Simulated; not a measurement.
Results of a calculation; reference values are marked as such.
Kinetic energies: the exact non-interacting value of the Kohn-Sham orbitals and orbital-free approximations, as 100 (|E| - |E exact|)/|E exact|, negative where the magnitude is too small. Species: Hg [Hg]; Ra2+ [Rn]; C3+ [He] 2s1; As [Ar] 3d10 4s2 4p3. Code: a radial shooting solver on a logarithmic mesh with Libxc functionals. Model: non-relativistic Kohn-Sham, LDA (Slater exchange, Perdew-Wang correlation), spin-polarised, spherical densities, point nucleus. Every spin shell is full or empty, so the densities are truly spherical. Functionals are evaluated on that one density, not self-consistently.

functional	Hg	Ra2+	C3+	As
exact (hartree)	18398.1	23081.4	34.2659	2230.50
Thomas-Fermi	-4.62	-4.46	-9.96	-6.09
TF + vW/5	+2.45	+2.39	+8.93	+3.44
APBEK	+0.04	+0.06	+0.29	+0.05
revAPBEK	+0.17	+0.19	+1.12	+0.28
Perdew 92	-0.68	-0.65	+0.55	-0.78
Pearson	-0.84	-0.80	-3.96	-1.17
LKT	+15.89	+15.35	+55.79	+22.46
PG1	+12.38	+11.95	+48.47	+17.76
DePristo-Kress	-0.21	-0.19	-0.12	-0.13
Ernzerhof	-0.48	-0.46	+3.32	-0.43

Cost: 4 timed runs behind this took 0.08 to 0.33 s of wall time each, on one thread (processor not recorded).
